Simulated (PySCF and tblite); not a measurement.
Results of a calculation; reference values are marked as such.
C₇H₈FN, numbered as in [NH2:1][CH2:2][c:3]1[cH:4][cH:5][cH:6][c:7]([F:8])[cH:9]1.

Free energies: PBE0-D3(BJ)/def2-SVPD (IEF-PCM, chloroform) on PBE0-D3(BJ)/def2-SVP structures plus GFN2-xTB thermal terms, symmetry and mirror images included. Conformers within 3 kcal/mol (GFN2-xTB free energy) were kept, 8 at most. Codes: tblite and PySCF.

An NOE distance is ⟨r⁻⁶⟩^(−1/6) over all pairs of like atoms and, for the average, over conformers.

Torsions listed: H1–N1–C2–C3, N1–C2–C3–C4. Of a mirror pair one member is shown.

```json
{"conformer": "1", "shape": "-171°, -156°", "weight %": "43.9"}
{"conformer": "2", "shape": "-69°, -28°", "weight %": "28.6"}
{"conformer": "3", "shape": "-58°, -88°", "weight %": "27.5"}
```

Which H–H contacts under 3.5 Å would NOEs report (pairs on one atom left out) at 298.15 K?


| pair | in 1 (Å) | in 2 (Å) | in 3 (Å) | average (Å) |
| --- | --- | --- | --- | --- |
| H4 ··· H5 | 2.48 | 2.50 | 2.48 | 2.49 |
| H1 ··· H2 | 2.49 | 2.49 | 2.58 | 2.51 |
| H5 ··· H6 | 2.51 | 2.51 | 2.51 | 2.51 |
| H2 ··· H4 | 2.61 | 3.34 | 2.74 | 2.77 |
| H2 ··· H9 | 3.38 | 2.62 | 2.76 | 2.87 |
| H1 ··· H9 | 2.94 | 4.45 | 3.30 | 3.20 |
| H1 ··· H4 | 4.46 | 2.96 | 3.30 | 3.37 |

Longer pairs under the limit may be missing.

The calculation behind this (17 atoms in its input) took 5.6 min of wall time on one thread of Arm Neoverse V1. The host was shared with other jobs, which can slow a run.
